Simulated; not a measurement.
Removal energies from neutral astatine, [Hg] 6p5, by Delta-SCF beside the eigenvalue of the level emptied. Method: non-relativistic Kohn-Sham, PBE, spin-polarised, spherical densities, point nucleus; computed with a radial shooting solver on a logarithmic mesh with Libxc functionals. Open shells are filled with parallel spins first.

| removed from | final configuration | Delta-SCF (eV) | -eigenvalue (eV) |
|---|---|---|---|
| 6p | [Hg] 6p4 | 10.033 | 6.495 |
| 6s | [Xe] 4f14 5d10 6s1 6p5 | 18.767 | 14.713 |
| 5d | [Xe] 4f14 5d9 6s2 6p5 | 51.236 | 44.582 |
| 5p | [Kr] 4d10 4f14 5s2 5p5 5d10 6s2 6p5 | 117.06 | 109.55 |

Cost: 5 timed runs behind this took 0.23 to 4.3 s of wall time each (median 0.24 s), on one thread (processor not recorded).
